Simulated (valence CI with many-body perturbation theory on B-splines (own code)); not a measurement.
The numbers below are computed, except where a source is named.
## Sensitivity of CI+MBPT for Rg⁷²⁺

Level of theory: valence CI with perturbative core correlation (CI+MBPT): three valence electrons over a frozen Dirac-Fock core [Kr], a basis of 6 s, 6 p, 5 d, 5 f, 1 g functions for each j, with the one-electron correlation potential Σ1, the two-electron term Σ2, the three-electron term Σ3, Breit, model QED; selected CI, second order for the rest, scaled by the run's own slope (own B-spline code, finite nucleus).

No measured spectrum was set against this ion. As an estimate, large intervals hold to a few tenths of a per cent, small ones and those within an open d or f shell to about a per cent. The list stops below the first excitations out of the core. Only levels of the ground parity were solved; by the run's estimate the other parity begins above the list, which can be wrong where configurations are misplaced. The start configuration was taken from a lighter ion of the sequence.

The reference run has the lowest level (4d3/2^3) J=3/2 and an ionisation energy of 5542.59 eV. Its largest variational space holds 2166 state functions.

Levels are named by their leading jj configuration (3d3/2^4 stands for four electrons in 3d with j = 3/2), which in mixed levels can hold well under half, so a name can repeat and another be missing. Letters in brackets count levels of one name in rising energy.

Changed runs:
A. selection threshold (hartree) 2e-08 → 1e-05
B. logarithmic knot step 0.27 → 0.4
C. core polarisation of operators on → off
D. scale of Σ1 1 → -1 (bad on purpose)

Excitation energies of the reference run in cm⁻¹, and shifts in cm⁻¹:

```tsv
Level	Reference	A	B	C	D
(4d3/2^2 4d5/2) J=5/2 [a]	1185720	-0.1	-4.3	0	-4888
(4d3/2^2 4d5/2) J=3/2	1215010	-0.2	-4.3	0	-4890
(4d3/2^2 4d5/2) J=9/2	1242230	-0.1	-2.9	0	-4895
(4d3/2^2 4d5/2) J=1/2	1247060	-0.1	-3.8	0	-4891
(4d3/2^2 4d5/2) J=7/2	1247070	-0.2	-3.2	0	-4900
(4d3/2^2 4d5/2) J=5/2 [b]	1385170	-0.1	-1.1	0	-4921
Ionisation energy (eV)	5542.59	-3e-05	-0.0087	0	-6.70
```

No effect on these energies: C.

Time and hardware: 5 timed runs behind this took 12 to 15 s of wall time each (median 15 s), on one thread of AMD EPYC 9R45 (Zen 5). The hosts were shared, so the times are rough.
